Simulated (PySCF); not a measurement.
Species: In(py)Cl3, C₅H₅Cl₃InN.
Cartesian coordinates in Å at the PBE0-D3(BJ)/def2-SVP level; atoms count from 1:
```
atom  x, y, z in Å
In1    0.108    0.123   -2.727
N2     0.057   -0.035   -0.469
C3     1.037    0.504    0.263
C4     0.985    0.508    1.651
C5    -0.116   -0.070    2.280
C6    -1.123   -0.640    1.504
C7    -0.998   -0.606    0.122
H8     1.879    0.925   -0.295
H9     1.799    0.955    2.223
H10   -0.187   -0.079    3.370
H11   -1.997   -1.110    1.958
H12   -1.741   -1.054   -0.546
Cl13   2.441    0.278   -3.005
Cl14  -1.102    2.089   -3.128
Cl15  -1.077   -1.864   -3.157
```

Theory: PySCF 2.14.0, PBE0-D3(BJ)/def2-SVP geometry optimisation, gas phase, def2 core potentials past Kr.

(1) Which atoms are bound to In1, and at what distances?

(2) List the angles at In1.

(3) Describe the arrangement about In1 in numbers.

(4) What are the other bond lengths?

(5) Give some angles away from the centre.

(6) What are the rotational constants (commonest isotopes, rigid rotor)?

## Answers

(1) 4 atoms: N2 2.264 Å, Cl14 2.343 Å, Cl15 2.354 Å, Cl13 2.355 Å. The nearest atom not counted as bound is H12, at 3.09 Å.

(2) 
| angle | degrees | distance of the outer atoms (Å) |
| --- | --- | --- |
| Cl13–In1–Cl15 | 122.2 | 4.12 |
| Cl13–In1–Cl14 | 115.9 | 3.98 |
| Cl14–In1–Cl15 | 114.7 | 3.95 |
| N2–In1–Cl14 | 102.6 | 3.60 |
| N2–In1–Cl13 | 98.3 | 3.49 |
| N2–In1–Cl15 | 96.4 | 3.44 |

(3) Angles from 96.4° to 122.2°; τ4 = (360° − α − β)/141° = 0.86 with α and β the two widest (0 for a square, 1 for a tetrahedron).

(4) N2–C3, N2–C7 1.337 Å; C3–C4, C6–C7 1.389 Å; C4–C5, C5–C6 1.393 Å. (A selection.)

(5) In1–N2–C3 120.1°, C3–N2–C7 120.5°, N2–C3–C4 121.4°, C3–C4–C5 118.7°, C4–C5–C6 119.3°.

(6) A = 777.9, B = 421.6, C = 384.8 MHz: an asymmetric top.

Point group: near Cs, missed by 0.18 Å at most; the miss may be what the optimiser left on a soft mode. Charge 0, singlet. PBE0-D3(BJ)/def2-SVP frequencies: not computed here.

Time: 8.3 min wall; peak memory 0.91 GiB. Hardware: an Arm Neoverse V2 with one thread, no GPU, on a shared host. This is the geometry optimisation.

One conformer stands for the species.
